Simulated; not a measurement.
Born–Oppenheimer molecular dynamics of CH₇BSSi (11 atoms, charge 0, multiplicity 1). It goes on from the last frame of an earlier run, with new velocities.

Theory: RKS PBE-D4/STO-3G.

| Item | Value |
| --- | --- |
| ensemble | NVT, Nosé–Hoover chain |
| time step | 0.5 fs |
| steps asked | 400 |
| set temperature | 500 K |
| thermostat | time constant 50 fs, chain length 1 |
| seed | 658799 |

First frame:

```xyz
11
Properties=species:S:1:pos:R:3
B -0.572 1.849 -0.300
Si 0.055 0.026 -0.551
C 0.654 -0.709 1.083
S -1.461 -1.221 -1.319
H -0.384 2.734 -1.107
H -1.099 2.068 0.692
H 1.291 -0.046 -1.535
H -0.128 -0.666 1.851
H 0.970 -1.704 0.865
H 1.456 -0.031 1.367
H -0.442 -2.084 -1.719
```

Q: What does the run give?

A: All steps were run.

```json
{"steps done": "400", "time covered": "200 fs", "mean temperature over the second half": "553 K", "spread of the potential energy over the second half": "10.8 meV per atom", "mean potential energy of the second half above the start": "23.5 meV per atom"}
```

The conserved energy stayed within 0.32 meV per atom of its start (net change 0.082 meV per atom), so the integration is sound. The mean temperature of the second half is 11 % above the set value. A run of 0.2 ps of so small a system gives no equilibrium averages. Limits of this set-up: minimal basis.

Q: What happens to the structure?

A: The same pairs are bonded in the first frame and the last. Pairs count as bonded within 1.25 times the sum of covalent radii (0.12 Å more for H–H). Another seed would give other details.

Q: How do temperature and energy run in time?

A: 
```json
{"time (fs)": "0.0", "T (K)": "500", "potential energy less start (eV)": "0.000", "conserved less start (meV/atom)": "0.00"}
{"time (fs)": "10.0", "T (K)": "510", "potential energy less start (eV)": "-0.014", "conserved less start (meV/atom)": "-0.11"}
{"time (fs)": "20.0", "T (K)": "417", "potential energy less start (eV)": "0.097", "conserved less start (meV/atom)": "-0.08"}
{"time (fs)": "30.0", "T (K)": "449", "potential energy less start (eV)": "0.066", "conserved less start (meV/atom)": "-0.22"}
{"time (fs)": "40.0", "T (K)": "478", "potential energy less start (eV)": "0.051", "conserved less start (meV/atom)": "-0.14"}
{"time (fs)": "50.0", "T (K)": "559", "potential energy less start (eV)": "-0.012", "conserved less start (meV/atom)": "-0.11"}
{"time (fs)": "60.0", "T (K)": "597", "potential energy less start (eV)": "-0.022", "conserved less start (meV/atom)": "-0.11"}
{"time (fs)": "70.0", "T (K)": "557", "potential energy less start (eV)": "0.061", "conserved less start (meV/atom)": "-0.10"}
{"time (fs)": "80.0", "T (K)": "566", "potential energy less start (eV)": "0.080", "conserved less start (meV/atom)": "-0.10"}
{"time (fs)": "90.0", "T (K)": "471", "potential energy less start (eV)": "0.214", "conserved less start (meV/atom)": "-0.10"}
{"time (fs)": "100.0", "T (K)": "521", "potential energy less start (eV)": "0.183", "conserved less start (meV/atom)": "-0.01"}
{"time (fs)": "110.0", "T (K)": "571", "potential energy less start (eV)": "0.152", "conserved less start (meV/atom)": "-0.15"}
{"time (fs)": "120.0", "T (K)": "369", "potential energy less start (eV)": "0.421", "conserved less start (meV/atom)": "0.12"}
{"time (fs)": "130.0", "T (K)": "655", "potential energy less start (eV)": "0.128", "conserved less start (meV/atom)": "-0.01"}
{"time (fs)": "140.0", "T (K)": "674", "potential energy less start (eV)": "0.146", "conserved less start (meV/atom)": "0.10"}
{"time (fs)": "150.0", "T (K)": "605", "potential energy less start (eV)": "0.244", "conserved less start (meV/atom)": "0.01"}
{"time (fs)": "160.0", "T (K)": "534", "potential energy less start (eV)": "0.334", "conserved less start (meV/atom)": "0.19"}
{"time (fs)": "170.0", "T (K)": "498", "potential energy less start (eV)": "0.366", "conserved less start (meV/atom)": "0.12"}
{"time (fs)": "180.0", "T (K)": "578", "potential energy less start (eV)": "0.255", "conserved less start (meV/atom)": "0.03"}
{"time (fs)": "190.0", "T (K)": "420", "potential energy less start (eV)": "0.423", "conserved less start (meV/atom)": "0.11"}
{"time (fs)": "200.0", "T (K)": "611", "potential energy less start (eV)": "0.183", "conserved less start (meV/atom)": "0.08"}
```

The run took 13 min on 1 CPU thread of a shared host.
